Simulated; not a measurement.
Computed with an electronic-structure code on PBE0-D4/def2-TZVP structures; ΔE is electronic, products minus reactants. CBS: MP2 limit from def2 TZ/QZ plus the TZ coupled-cluster correction, frozen cores. Functionals use def2-TZVPP. For Ga outer-core shells are correlated without core-valence functions, which leaves a few kJ/mol of doubt a bond. Scalar relativity is left out up to krypton. Each species was taken in one conformer, which may not be the lowest.

Consider the redistribution: `[OH][GaH][CH2][SiH3]` + `C[SiH](S)O[SiH3]` → `[SiH3][CH2][GaH][SH]` + `C[SiH](O)O[SiH3]`.

```csv
level,ΔE (kJ/mol)
r2SCAN-D4,-77.7
PBE,-71.6
HF/def2-QZVPP,-93.6
SCS-MP2/def2-QZVPP,-77.4
```

Question: What does CCSD(T)/CBS give? (Estimate.)

Answer: The calculation gave: -78.6 kJ/mol. The listed levels differ from it by 0.9, 7.0, -15.0, 1.2 kJ/mol.

Largest T1 diagnostic among the species: 0.014.

From PBE to PBE0 (25 % exact exchange), in def2-TZVPP and without D4, ΔE moves by −6.5 kJ/mol. In def2-TZVPP, CCSD(T) changes the Hartree–Fock value by +15.2 kJ/mol (the triples alone add +2.6 kJ/mol) and MP2 changes it by +16.9 kJ/mol.

CCSD(T)/CBS has its own doubt, a few kJ/mol and more with outer-core shells, so smaller differences from it don't rank the levels.

Wall times of runs on species here: CCSD(T)/def2-TZVPP single point (4 runs), 6.5 s to 6.6 min each. They ran on 2 to 4 threads of various AMD EPYC and Arm Neoverse processors, plus one NVIDIA H100 GPU for one of the runs. Shared hosts and GPUs; development build.
